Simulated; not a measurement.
Task: These are the eigenvalues of the occupied orbitals of an atom or ion with whole-number occupations (hartree). Calculated with a radial shooting solver on a logarithmic mesh with Libxc functionals: scalar-relativistic Kohn-Sham, LB94 model potential, spin-polarised, spherical densities, finite nucleus; Fermi nuclear charge, rms radius of each element as measured or else 0.836 A^(1/3) + 0.57 fm.

orbital  eigenvalue
1s down   -5789.022
1s up     -5788.998
2s down   -1334.619
2s up     -1334.598
2p down   -1115.102
2p up     -1115.097
3s up     -512.7831
3s down   -511.6970
3p up     -451.1830
3p down   -450.1503
3d up     -412.1966

Which element is it, and in what charge state? The configuration may be excited. Open shells, if any, are filled with parallel spins first.

Result: Z = 102, nobelium, charge +81: No81+ in [Ar] 3d3. The list shows which subshells hold electrons but not how many an open one holds; the 1s level, -5789 hartree, gives Z - s = 107.6 by -(Z - s)^2/2, which with screening and relativity narrows Z to a few neighbours, and the depths of the outer levels then fix element, charge and occupations together.

Cost: the run behind this took 0.14 s (wall time) on one thread (processor not recorded).
